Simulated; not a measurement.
Values are calculated unless marked as measured or tabulated.
Ionisation of No, [Rn] 5f14 7s2, to No+, [Rn] 5f14 7s1, under several functionals. Scalar-relativistic Kohn-Sham, spin-polarised, spherical densities, finite nucleus; open shells are filled with parallel spins first (spin-orbit coupling, left out, can overturn this in heavy ions); a radial shooting solver on a logarithmic mesh with Libxc functionals.

| functional | E(No) (hartree) | Exc (hartree) | IE (eV) | -e(HOMO) (eV) | <r> HOMO (bohr) | IE error (eV) |
|---|---|---|---|---|---|---|
| revPBE | -36542.3356 | -572.2747 | 6.561 | 4.037 | 3.792 | -0.065 |
| AM05 | -36525.2733 | -555.4307 | 6.594 | 4.079 | 3.759 | -0.032 |
| Wu-Cohen GGA | -36539.5417 | -569.4581 | 6.581 | 4.140 | 3.738 | -0.045 |
| exchange-only LDA | -36513.1718 | -543.1881 | 5.863 | 3.455 | 3.821 | -0.763 |
| TASK exchange with Perdew-Wang LDA correlation | -36543.9124 | -567.3117 | 5.786 | 4.313 | 3.890 | -0.840 |
| XLYP | -36544.6883 | -574.5311 | 6.804 | 4.070 | 3.766 | +0.178 |
| HCTH/407 | -36559.2894 | -589.8918 | 7.049 | 4.084 | 3.842 | +0.423 |
| SOGGA | -36532.4788 | -562.4875 | 6.522 | 4.037 | 3.765 | -0.104 |

NIST Atomic Spectra Database: 6.626 eV (measured). Closest: AM05. The Delta-SCF values span 1.26 eV, the total energies 46.12 hartree. The highest occupied level is 7s.

Time and hardware: 16 timed runs behind this needed 0.45 to 0.64 s of wall time each (median 0.49 s), on one thread (processor not recorded).
